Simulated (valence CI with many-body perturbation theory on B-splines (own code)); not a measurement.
**E1 transitions of Rf99+**

Level of theory: valence CI with perturbative core correlation (CI+MBPT): three valence electrons over a frozen Dirac-Fock core [He], a basis of 11 s, 11 p, 9 d, 7 f, 5 g, 2 h, 1 i functions for each j, with the one-electron correlation potential Σ1 (screened to all orders), the two-electron term Σ2, the three-electron term Σ3, Breit, model QED; selected single and double excitations, second order for the rest (own B-spline code, finite nucleus).

The last digits are not significant, and no measured levels were compared; by estimate large intervals hold to a few tenths of a per cent, small ones and those within an open d or f shell to about a per cent.

Lines 51 to 100 of 249 in falling wavelength, among levels below 35046 eV, chosen from the strongest by gf and those to the six lowest levels. Wavelengths and rates use the calculated energies. Electric multipoles are in the length gauge, E1 and E2 with the static RPA response of the core. Weak lines are less certain than strong ones. Lines between different terms over intervals too small for the method are left out, as are lines whose strength nearly cancels. The highest levels of a list are the least certain.

Levels are named by their leading jj configuration (3d3/2^4 stands for four electrons in 3d with j = 3/2), which in mixed levels can hold well under half, so a name can repeat and another be missing. Letters in brackets count levels of one name in rising energy.

```tsv
λ vac (nm)	Upper	Lower	A (s⁻¹)	S (a.u.)
0.2061	(2s^2 4p1/2) J=1/2	(2s^2 3d3/2) J=3/2	1.45e+14	1.26e-03
0.2057	(2s 2p1/2 4s) J=3/2	(2s 2p1/2 3p3/2) J=3/2 [b]	8.59e+13	1.48e-03
0.2055	(2p1/2^2 4s) J=1/2	(2p1/2^2 3p3/2) J=3/2	3.72e+14	3.19e-03
0.2054	(2s 2p1/2 4s) J=1/2 [a]	(2s 2p1/2 3p3/2) J=3/2 [a]	3.86e+14	3.30e-03
0.2054	(2s 2p1/2 4s) J=1/2 [b]	(2s 2p1/2 3p3/2) J=1/2	1.69e+14	1.45e-03
0.2054	(2s 2p1/2 4s) J=3/2	(2s 2p1/2 3p3/2) J=5/2	2.93e+14	5.01e-03
0.2052	(2s 2p1/2 4s) J=1/2 [b]	(2s 2p1/2 3p3/2) J=3/2 [b]	2.21e+14	1.89e-03
0.2052	(2s^2 4s) J=1/2	(2s^2 3p3/2) J=3/2	3.94e+14	3.36e-03
0.1922	(2s 2p1/2 4p3/2) J=5/2	(2s 2p1/2 3d5/2) J=7/2	4.87e+13	1.02e-03
0.1850	(2s 2p1/2 4f5/2) J=5/2	(2s 2p1/2 3d5/2) J=5/2 [a]	8.36e+13	1.57e-03
0.1849	(2s^2 4f5/2) J=5/2	(2s^2 3d5/2) J=5/2	8.71e+13	1.63e-03
0.1822	(2s^2 4f7/2) J=7/2	(2s^2 3d5/2) J=5/2	1.34e+15	3.21e-02
0.1758	(2s 2p1/2 4d3/2) J=3/2 [a]	(2s 2p1/2 3p3/2) J=3/2 [a]	1.21e+14	1.29e-03
0.1757	(2s 2p1/2 4d3/2) J=5/2	(2s 2p1/2 3p3/2) J=5/2	1.10e+14	1.77e-03
0.1755	(2s^2 4d3/2) J=3/2	(2s^2 3p3/2) J=3/2	1.26e+14	1.34e-03
0.1740	(2s^2 2p3/2) J=3/2	(2s 2p1/2^2) J=1/2	2.63e+12	2.73e-05
0.1733	(2s 2p1/2 4f5/2) J=5/2	(2s 2p1/2 3d3/2) J=3/2 [b]	1.14e+14	1.76e-03
0.1719	(2s^2 4f5/2) J=5/2	(2s^2 3d3/2) J=3/2	1.33e+15	2.00e-02
0.1719	(2s 2p1/2 4f5/2) J=5/2	(2s 2p1/2 3d3/2) J=3/2 [a]	1.24e+15	1.87e-02
0.1707	(2s 2p1/2 4d5/2) J=3/2	(2s 2p1/2 3p3/2) J=1/2	5.12e+14	5.02e-03
0.1706	(2s 2p1/2 4d5/2) J=5/2 [b]	(2s 2p1/2 3p3/2) J=3/2 [b]	5.76e+14	8.48e-03
0.1706	(2s 2p1/2 4d5/2) J=3/2	(2s 2p1/2 3p3/2) J=3/2 [b]	1.60e+14	1.56e-03
0.1706	(2s 2p1/2 4d5/2) J=5/2 [a]	(2s 2p1/2 3p3/2) J=3/2 [a]	6.84e+14	1.01e-02
0.1705	(2s 2p1/2 4d5/2) J=7/2	(2s 2p1/2 3p3/2) J=5/2	6.85e+14	1.34e-02
0.1704	(2s 2p1/2 4d5/2) J=5/2 [b]	(2s 2p1/2 3p3/2) J=5/2	1.06e+14	1.55e-03
0.1703	(2s^2 4d5/2) J=5/2	(2s^2 3p3/2) J=3/2	6.84e+14	1.00e-02
0.1556	(2s 2p1/2 2p3/2) J=3/2 [a]	(2s^2 2p1/2) J=1/2	4.48e+12	3.33e-05
0.1551	(2s 2p3/2^2) J=5/2	(2s^2 2p3/2) J=3/2	1.17e+14	1.29e-03
0.1543	(2p1/2 2p3/2^2) J=3/2	(2s 2p1/2 2p3/2) J=1/2	3.00e+14	2.17e-03
0.1542	(2p1/2 2p3/2^2) J=3/2	(2s 2p1/2 2p3/2) J=3/2 [b]	3.66e+13	2.65e-04
0.1539	(2p1/2 2p3/2^2) J=5/2	(2s 2p1/2 2p3/2) J=3/2 [b]	3.70e+14	4.00e-03
0.1533	(2p1/2 2p3/2 3s) J=3/2 [b]	(2s 2p1/2 3s) J=1/2 [b]	2.85e+14	2.02e-03
0.1532	(2p3/2^3) J=3/2	(2s 2p3/2^2) J=3/2	7.38e+14	5.24e-03
0.1532	(2p3/2^3) J=3/2	(2s 2p3/2^2) J=1/2	1.80e+14	1.27e-03
0.1529	(2p1/2 2p3/2 3p1/2) J=3/2 [a]	(2s 2p1/2 3p1/2) J=3/2	1.73e+14	1.22e-03
0.1528	(2p1/2 2p3/2 3p1/2) J=5/2	(2s 2p1/2 3p1/2) J=3/2	3.68e+14	3.89e-03
0.1527	(2p1/2 2p3/2 3p1/2) J=3/2 [b]	(2s 2p1/2 3p1/2) J=1/2 [b]	3.77e+14	2.65e-03
0.1524	(2p1/2 2p3/2 3p1/2) J=1/2	(2s 2p1/2 3p1/2) J=1/2 [a]	3.44e+14	1.20e-03
0.1524	(2p1/2 2p3/2 3p1/2) J=3/2 [a]	(2s 2p1/2 3p1/2) J=1/2 [a]	2.10e+14	1.47e-03
0.1524	(2p1/2 2p3/2 3s) J=5/2	(2s 2p1/2 3s) J=3/2	3.61e+14	3.78e-03
0.1523	(2s 2p3/2 3p1/2) J=1/2	(2s^2 3p1/2) J=1/2	5.25e+14	1.83e-03
0.1523	(2s 2p1/2 2p3/2) J=3/2 [b]	(2s^2 2p1/2) J=1/2	4.89e+14	3.41e-03
0.1523	(2s 2p3/2 3p1/2) J=3/2 [b]	(2s^2 3p1/2) J=1/2	4.91e+14	3.42e-03
0.1523	(2s 2p3/2 3s) J=1/2	(2s^2 3s) J=1/2	5.20e+14	1.81e-03
0.1523	(2s 2p1/2 2p3/2) J=1/2	(2s^2 2p1/2) J=1/2	5.08e+14	1.77e-03
0.1522	(2p1/2^2 2p3/2) J=3/2	(2s 2p1/2^2) J=1/2	3.67e+14	2.55e-03
0.1521	(2p1/2 2p3/2^2) J=1/2	(2s 2p1/2 2p3/2) J=1/2	2.51e+14	8.70e-04
0.1520	(2p1/2 2p3/2^2) J=1/2	(2s 2p1/2 2p3/2) J=3/2 [b]	5.10e+14	1.77e-03
0.1520	(2p1/2 2p3/2 3s) J=3/2 [a]	(2s 2p1/2 3s) J=1/2 [a]	2.99e+14	2.07e-03
0.1519	(2s 2p3/2 3s) J=3/2 [b]	(2s^2 3s) J=1/2	4.67e+14	3.23e-03
```

Run time: the run behind this took 94 s of wall time on one thread of Intel Xeon Platinum 8488C (Sapphire Rapids). The host was shared with other jobs, which can slow a run.
